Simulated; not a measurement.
Species: Pu23+. Configuration: [Xe] 4f14 5d3 (the NIST ground configuration). Calculated with a radial shooting solver on a logarithmic mesh with Libxc functionals: scalar-relativistic Kohn-Sham, PBEsol, spin-polarised, spherical densities, finite nucleus; open shells are filled with parallel spins first (spin-orbit coupling, left out, can overturn this in heavy ions); Fermi nuclear charge, rms radius 5.8948 fm.

Unscreened Slater integrals over Kohn-Sham orbitals (eV). They are taken over the spin-up orbitals. Empty in this configuration: 6s.

\begin{tabular}{lr}
integral & value \\ \hline
F0(5d,5d) & 32.968 \\
F2(5d,5d) & 17.587 \\
F4(5d,5d) & 12.173 \\
F0(5d,5p) & 34.403 \\
F2(5d,5p) & 18.269 \\
G1(5d,5p) & 22.967 \\
G3(5d,5p) & 14.659 \\
F0(5d,5s) & 35.693 \\
G2(5d,5s) & 16.638 \\
F0(5d,4f) & 41.110 \\
F2(5d,4f) & 12.285 \\
F4(5d,4f) & 6.2124 \\
G1(5d,4f) & 3.5633 \\
G3(5d,4f) & 3.8134 \\
G5(5d,4f) & 3.2188 \\
F0(5d,6s) & 25.929 \\
G2(5d,6s) & 4.3170 \\
F0(5p,5p) & 36.135 \\
F2(5p,5p) & 19.547 \\
F0(5p,5s) & 37.724 \\
G1(5p,5s) & 25.111 \\
F0(5p,4f) & 44.177 \\
F2(5p,4f) & 14.368 \\
G2(5p,4f) & 4.4231 \\
G4(5p,4f) & 4.1213 \\
F0(5p,6s) & 26.515 \\
G1(5p,6s) & 2.8567 \\
F0(5s,5s) & 39.668 \\
F0(5s,4f) & 47.616 \\
G3(5s,4f) & 5.5642 \\
F0(5s,6s) & 27.063 \\
G0(5s,6s) & 1.8704 \\
F0(4f,4f) & 73.664 \\
F2(4f,4f) & 38.243 \\
F4(4f,4f) & 24.756 \\
F6(4f,4f) & 18.046 \\
F0(4f,6s) & 29.711 \\
G3(4f,6s) & 1.5018 \\
F0(6s,6s) & 22.745 \\
\end{tabular}

Derived for the open shells (J is the average intra-shell exchange parameter used in DFT+U). 5d: Racah B = F2/49 - 5 F4/441 = 0.2209 eV, C = 35 F4/441 = 0.9661 eV, C/B = 4.37, F4/F2 = 0.692, J = (F2 + F4)/14 = 2.126 eV.

The run behind this needed 0.26 s of wall time on one thread (processor not recorded).
